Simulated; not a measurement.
The numbers below are computed, except where a source is named.
Problem. These are the eigenvalues of the occupied orbitals of an atom or ion with whole-number occupations (hartree). Code: a radial shooting solver on a logarithmic mesh with Libxc functionals. Model: scalar-relativistic Kohn-Sham, LDA (Slater exchange, Perdew-Wang correlation), spin-unpolarised, spherical densities, point nucleus.

1s: -5814.484
2s: -1143.173
2p: -897.5132
3s: -299.9780
3p: -233.7210
3d: -187.6991
4s: -82.22973
4p: -60.75253
4d: -43.22442
4f: -25.94900
5s: -20.03934
5p: -13.05098
5d: -6.91861
6s: -3.56106
6p: -1.91896
5f: -1.33988
7s: -0.76133

Which element is it, and in what charge state? The configuration may be excited.

Solution. Z = 104, rutherfordium, charge +2: Rf2+ in [Rn] 5f14 7s2. The list shows which subshells hold electrons but not how many an open one holds; the 1s level, -5814.5 hartree, gives Z - s = 107.8 by -(Z - s)^2/2, which with screening and relativity narrows Z to a few neighbours, and the depths of the outer levels then fix element, charge and occupations together.

Time and hardware: the calculation behind this took 0.19 s on one thread (processor not recorded).
